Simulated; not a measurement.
All-electron atom: Er43+ in [Ar] 3d6.5 4f0.5 (fractional occupations, a model configuration). Calculated with a radial shooting solver on a logarithmic mesh with Libxc functionals: Dirac Kohn-Sham, LDA (Slater exchange, Perdew-Wang correlation), spin-unpolarised, spherical densities, point nucleus; open shells fill j = l - 1/2 first.

Unscreened Slater integrals over Kohn-Sham orbitals (eV). Large and small components are both included. Empty in this configuration: 4f7/2.

integral          value
F0(4f5/2,4f5/2)  64.611
F2(4f5/2,4f5/2)  35.438
F4(4f5/2,4f5/2)  23.468
F0(4f5/2,3d5/2)  78.366
F2(4f5/2,3d5/2)  29.096
F4(4f5/2,3d5/2)  16.338
G1(4f5/2,3d5/2)  27.431
G3(4f5/2,3d5/2)  16.446
G5(4f5/2,3d5/2)  11.469
F0(4f5/2,3d3/2)  78.528
F2(4f5/2,3d3/2)  28.537
G1(4f5/2,3d3/2)  26.967
G3(4f5/2,3d3/2)  16.134
F0(4f5/2,3p3/2)  77.033
F2(4f5/2,3p3/2)  32.840
G2(4f5/2,3p3/2)  25.861
G4(4f5/2,3p3/2)  17.377
F0(4f5/2,4f7/2)  64.441
F2(4f5/2,4f7/2)  35.381
F4(4f5/2,4f7/2)  23.440
G2(4f5/2,4f7/2)  35.144
G4(4f5/2,4f7/2)  23.289
G6(4f5/2,4f7/2)  17.163
F0(3d5/2,3d5/2)  127.54
F2(3d5/2,3d5/2)  65.632
F4(3d5/2,3d5/2)  42.380
F0(3d5/2,3d3/2)  128.76
F2(3d5/2,3d3/2)  66.018
G2(3d5/2,3d3/2)  65.009
G4(3d5/2,3d3/2)  41.962
F0(3d5/2,3p3/2)  118.02
F2(3d5/2,3p3/2)  56.519
G1(3d5/2,3p3/2)  59.889
G3(3d5/2,3p3/2)  40.090
F0(3d5/2,4f7/2)  77.949
F2(3d5/2,4f7/2)  28.760
F4(3d5/2,4f7/2)  16.099
G1(3d5/2,4f7/2)  27.396
G3(3d5/2,4f7/2)  16.427
G5(3d5/2,4f7/2)  11.457
F0(3d3/2,3d3/2)  130.04
F2(3d3/2,3d3/2)  66.465
F0(3d3/2,3p3/2)  118.96
F2(3d3/2,3p3/2)  56.367
G1(3d3/2,3p3/2)  58.981
G3(3d3/2,3p3/2)  39.474
F0(3d3/2,4f7/2)  78.107
F2(3d3/2,4f7/2)  28.201
G3(3d3/2,4f7/2)  15.792
G5(3d3/2,4f7/2)  11.011
F0(3p3/2,3p3/2)  112.45
F2(3p3/2,3p3/2)  56.238
F0(3p3/2,4f7/2)  76.658
F2(3p3/2,4f7/2)  32.537
G2(3p3/2,4f7/2)  25.718
G4(3p3/2,4f7/2)  17.291
F0(4f7/2,4f7/2)  64.272
F2(4f7/2,4f7/2)  35.327
F4(4f7/2,4f7/2)  23.413
F6(4f7/2,4f7/2)  17.256

Timing: the run behind this took 0.1 s on one thread (processor not recorded).
